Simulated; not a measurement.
Reading a saddle point

A first-order saddle point of GaNH₆, closed shell, PBE0-D4/def2-TZVP, with one imaginary mode of 1302i cm⁻¹:

```xyz
8
angstrom
Ga -0.8020 0.3346 -0.4317
N 1.0562 -0.0312 0.1307
H -1.2116 -0.4015 -1.7449
H -1.3884 1.6477 0.1732
H 0.0301 -0.7533 0.8094
H -0.9294 -0.9447 0.9248
H 1.6740 -0.5299 -0.4937
H 1.5711 0.6784 0.6324
```

Program: an electronic-structure code. Basis: def2-TZVPP and def2-QZVPP. Cores are frozen in the correlated methods. Filled d shells of the heavier atoms are correlated. The def2 sets are not built for correlating such inner shells, so the correlated values are less sure here. Extrapolation: Hartree–Fock as exp(−7.88 √X), correlation as X^−2.97.

Problem. Which contacts change along the imaginary mode, and what lies on either side? (Judge from chemistry; the calculation decides.)

Solution. The calculation gives: The step is GaNH₄ ([NH2][GaH2]) + H₂ → GaH₃ + NH₃ (still joined by a long Ga–N bond), with the molecules in contact on both sides. Shortening one way: Ga1–H6, N2–H5; lengthening the same way: Ga1–N2, H5–H6.
```tsv
pair	one side (Å)	saddle (Å)	other side (Å)
Ga1–H6	3.12	1.87	1.58
N2–H5	3.33	1.43	1.01
Ga1–N2	1.81	1.98	2.15
H5–H6	0.75	0.99	3.06
```

Problem. Which side is lower, and how far does the saddle lie above each? (To be estimated.)

Solution. The calculation gives: The side with Ga1–H6, N2–H5 short is lower by 0.585 eV; the saddle lies 1.680 eV above it and 1.095 eV above the other (CCSD(T) at an estimated basis limit (MP2 extrapolated from triple and quadruple zeta, plus CCSD(T) − MP2 in triple zeta); electronic energies).

T1 diagnostic: at most 0.015.

Labels in which every atom is bracketed show which atoms are joined, not bond orders.

For scale, one of the runs: CCSD(T)/def2-TZVPP, 163 basis functions, launched by `dft run in.yaml --threads 2 --pin off --events-out ev --progress --plain --max-ram 4352MiB`. Time: 34 s of wall clock on 2 CPU threads of an Intel Xeon Platinum 8375C; the host was shared. Peak host memory: 1.2 GiB.
